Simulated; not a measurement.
GaH3S2Si (`[SiH2]1S[S][GaH]1`). Charge 0, multiplicity 1.

```xyz
7

Si    0.102   -0.984   -0.415
S     0.185    0.591   -1.898
S    -0.059    2.159   -0.507
Ga   -0.182    0.748    1.207
H     1.356   -1.787   -0.397
H    -1.025   -1.923   -0.674
H    -0.377    1.196    2.685
```

What are the harmonic wavenumbers in cm⁻¹ at PBE0-D4/def2-TZVP (finite differences of forces, unscaled)? (An estimate is asked.)

Computed: 46, 222, 348, 351, 395, 464, 480, 503, 531, 606, 729, 937, 2003, 2200, 2210.

Is this a minimum?

Yes, all 15 modes are real.

Give the ideal-gas thermochemistry at 298.15 K and 1 bar (rigid rotor, harmonic oscillator; point group Cs, symmetry number 1).

Zero-point energy 71.9 kJ/mol; H(298) − E = 91.4 kJ/mol; entropy 347.7 J/(mol·K), of which translation 172.5, rotation 117.5, vibration 57.6; G(298) − E = -12.3 kJ/mol. Modes under 100 cm⁻¹ are hindered rotations or soft bends, so the harmonic entropy is rough.

And at 400, 500, 600, 800 and 1000 K?


| T (K) | H − E (kJ/mol) | S (J/mol/K) | G − E (kJ/mol) |
| --- | --- | --- | --- |
| 400 | 102.1 | 378.7 | -49.3 |
| 500 | 113.7 | 404.5 | -88.5 |
| 600 | 126.0 | 426.8 | -130.1 |
| 800 | 152.1 | 464.3 | -219.3 |
| 1000 | 179.6 | 495.0 | -315.4 |

Wall-clock times of runs on this molecule (7 atoms): PBE0-D4/def2-TZVP relaxation, 50 s; PBE0-D4/def2-TZVP vibrational analysis, 81 s. They ran on 4 threads of Arm Neoverse V2. The hosts were shared, and the program was a development build.
